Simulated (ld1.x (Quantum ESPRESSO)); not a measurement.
Pseudopotential generation for thorium: TM, LDA (PZ), scalar-relativistic.

* Element: Th (Z = 90)
* Generator: ld1.x (Quantum ESPRESSO) 7.5
* Type: norm-conserving Troullier–Martins (Kleinman–Bylander form)
* Functional: LDA (PZ)
* Relativity: scalar-relativistic
* Frozen core: [Xe] 4f14
* Valence charge: 22
* Reference configuration: 5d10 5f0 6s2 6p6 6d3 7s1 7p0
* Partial waves: 6s (bound): rc 1.45 bohr; 6p (bound): rc 3.20 bohr; 5f (bound, empty): rc 1.10 bohr; 5d (bound): rc 1.20 bohr
* Local potential: the d channel
* Core correction: a·sin(br)/r model core, default radius (core density twice the valence density)

Occupied shells without a wave of their own: 6d, 7s. They enter only through the test configuration that unscreens the potential, and ld1.x also counts them in the model core charge.

All-electron outer shells of the reference configuration (LDA (PZ), scalar-relativistic, ld1.x):

| shell | level (eV) | outermost node (bohr) | outermost maximum (bohr) |
| --- | --- | --- | --- |
| 5s | -282.33 | 0.39 | 0.66 |
| 5p | -189.52 | 0.42 | 0.73 |
| 5d | -89.94 | 0.44 | 0.84 |
| 6s | -45.16 | 0.81 | 1.40 |
| 6p | -22.57 | 0.92 | 1.67 |
| 7s | -4.22 | 1.82 | 3.53 |
| 5f | -3.05 | 0.46 | 1.15 |
| 6d | -2.66 | 1.13 | 2.46 |
| 7p | -1.19 | 2.29 | 5.08 |

Estimate the cutoffs (Ry, on a coarse ladder) from which the occupation-weighted sum of valence levels, in a spherical-Bessel basis at the reference potential, stays within 10 and 1 mRy of its value at 400 Ry.

120 Ry and 140 Ry.

Does the potential have ghost states?

Ghost states, extra bound levels that the all-electron valence spectrum of the same l lacks: s at -185.5 eV, p at -57.1 eV. A true bound ghost makes a file unfit for plane-wave use.

Which valence shell sets the plane-wave cutoff?

5d: its level needs 120 Ry to come within 1 mRy, against 80 Ry for 6s.

Its largest configuration-test error is -684 meV (5d10 5f0 6s2 6p6 6d2 7s0 7p0). 3 of 9 tests not solved or not reliable. Not counted: 5d10 5f0 6s2 6p6 6d2 7s1 7p0 (solver errors, printed error -23.7 eV); 5d10 5f0 6s2 6p6 6d1 7s2 7p1 (solver errors, printed error -4338 eV); 5d10 5f0 6s2 6p6 6d2 7s0 7p2 (solver errors, printed error -31.2 eV).

ld1.x takes every shell without a wave as core, so the model core holds the 6d, 7s electrons as well and exchange and correlation see them twice. This cancels in the reference configuration, but the file is broken for other ones, and its errors say nothing about a proper core correction.

Timing: the run behind this took 6.9 s (wall time) on one thread (processor not recorded).
